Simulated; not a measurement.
Cu+, configuration [Ar] 3d10.

Method: Dirac Kohn-Sham, OLYP, spin-unpolarised, spherical densities, point nucleus; computed with a radial shooting solver on a logarithmic mesh with Libxc functionals.

Energy parts (eV):
| part | energy |
|---|---|
| total | -45043.668 |
| kinetic | 45825.593 |
| electron-nucleus | -108351.316 |
| Hartree | 19339.125 |
| exchange-correlation | -1857.070 |

Orbitals (lengths in bohr, moments of r in powers of bohr):
orbital  occ.  eigenvalue (eV)     <r^2>
1s1/2       2        -8856.023  0.003657
2s1/2       2        -1071.349   0.06515
2p1/2       2        -939.7705   0.05118
2p3/2       4        -919.2715   0.05272
3s1/2       2        -123.3360    0.5872
3p1/2       2         -82.5200    0.6530
3p3/2       4         -79.9510    0.6721
3d3/2       4         -13.7099     1.390
3d5/2       6         -13.4339     1.421

The highest occupied level is 3d5/2 at -13.434 eV. For comparison, the ionisation energy in NIST's Atomic Spectra Database is 20.292 eV (measured). In exact Kohn-Sham theory the highest level is minus the ionisation energy, but local and semilocal functionals leave it too shallow, through self-interaction and a potential that decays too fast; potentials with the right tail come closer. Summed over all electrons, <r^2> = 19.71 bohr^2, which gives a Langevin (diamagnetic) susceptibility term of -15.6 x 10^-6 cm^3/mol. The density falls to 0.001 e/bohr^3 at r = 3.32 bohr.

Time and hardware: the run behind this took 0.1 s of wall time on one thread (processor not recorded).
